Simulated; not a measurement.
C2H2ClFOSi, SMILES `FC1=CO[SiH]1Cl`. The species carries charge 0 and has multiplicity 1. The geometry is a stationary point of PBE0-D4/def2-TZVP.

```xyz
8

F     0.492    1.055   -1.993
C     0.308    0.436   -0.838
C     1.204    0.070    0.086
O     0.514   -0.533    1.141
Si   -0.946   -0.168    0.363
Cl   -2.073   -1.801   -0.053
H     2.281    0.160    0.172
H    -1.781    0.781    1.121
```

**Question.** What is the dipole moment at PBE/def2-TZVPP? (Estimate.)

**Answer.** Computed: 0.73 D, with components (0.15, 0.67, 0.27) D in this frame, pointing from negative to positive charge.

**Question.** And with r2SCAN, B3LYP, ωB97M-V? (Estimate.)

**Answer.** Computed: r2SCAN 0.78 D, B3LYP 0.79 D, ωB97M-V 0.79 D.

**Question.** Give the Mulliken charges with PBE, B3LYP, r2SCAN in def2-TZVPP. (Best estimate.)

**Answer.** Computed: 
```csv
atom,PBE,B3LYP,r2SCAN
F1,-0.15,-0.19,-0.19
C2,-0.03,-0.02,-0.08
C3,0.14,0.16,0.22
O4,-0.32,-0.39,-0.40
Si5,0.49,0.58,0.64
Cl6,-0.18,-0.21,-0.21
H7,0.11,0.13,0.10
H8,-0.06,-0.06,-0.07
```

B3LYP here is the variant with VWN-RPA as its local correlation; programs differ in this.

Wall-clock times of runs on this molecule (8 atoms): PBE0-D4/def2-TZVPP single point, 3.1 s; B97M-V/def2-TZVPP single point, 6 s; wB97M-V/def2-TZVPP single point, 8 s; PBE0-D4/def2-TZVP relaxation, 29 s; PBE0-D4/def2-TZVP vibrational analysis, 1.8 min. They ran on 4 threads of AMD EPYC 7B13. The hosts were shared with other jobs. The program was a development build.
